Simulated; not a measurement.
Program: an electronic-structure code.

Input:

```yaml
crystal:
  periodic: [false, false, false]
  atoms:
    - { symbol: C, position_ang: [-1.305529, -1.104539, 0.952153] }
    - { symbol: C, position_ang: [0.086409, -0.430381, 1.086503] }
    - { symbol: "N", position_ang: [0.592237, 0.235257, -0.139511] }
    - { symbol: Si, position_ang: [0.93208, -0.763842, -1.538703] }
    - { symbol: C, position_ang: [-0.044543, 1.550804, -0.361954] }
    - { symbol: O, position_ang: [0.259705, 2.462614, 0.717841] }
    - { symbol: H, position_ang: [-1.60505, -1.533397, 1.909857] }
    - { symbol: H, position_ang: [-2.061279, -0.377194, 0.650896] }
    - { symbol: H, position_ang: [-1.282707, -1.905353, 0.210225] }
    - { symbol: H, position_ang: [0.817922, -1.188203, 1.398029] }
    - { symbol: H, position_ang: [0.035935, 0.329263, 1.877726] }
    - { symbol: H, position_ang: [-0.247975, -1.231905, -2.211815] }
    - { symbol: H, position_ang: [1.690888, 0.027989, -2.459506] }
    - { symbol: H, position_ang: [1.687824, -1.894677, -1.09122] }
    - { symbol: H, position_ang: [0.312967, 1.936466, -1.337675] }
    - { symbol: H, position_ang: [-1.151044, 1.509815, -0.403245] }
    - { symbol: H, position_ang: [1.263161, 2.377185, 0.780601] }
basis:
  gaussian: { orbitals: STO-3G }
hamiltonian:
  xc: { name: BHLYP }
  dispersion: d4
md:
  timestep: 1.0
  n_steps: 25
  ensemble: nvt_langevin
  temperature: 100.0
  initial_velocities: maxwell_boltzmann
  seed: 598235
  friction: 0.05
  masses: [{ species: C, mass: 0.0 }]
```

Run as:

```bash
$ dft run input.yaml --threads 1 --pin off --max-ram 2048MiB --backend cpu --events-out ev --progress --plain --runs-dir out
```

What does the program answer?

The program refused the input.

```
Error: invalid value for `md.masses[].mass`: must be finite and > 0; got 0 u
```

Run time: the BHLYP-D4/STO-3G dynamics run behind this (17 atoms in its input) lasted 0.03 s of wall time on one thread of Intel Xeon 6975P-C (Granite Rapids). The host was shared, so the time is rough. The program was a development build.
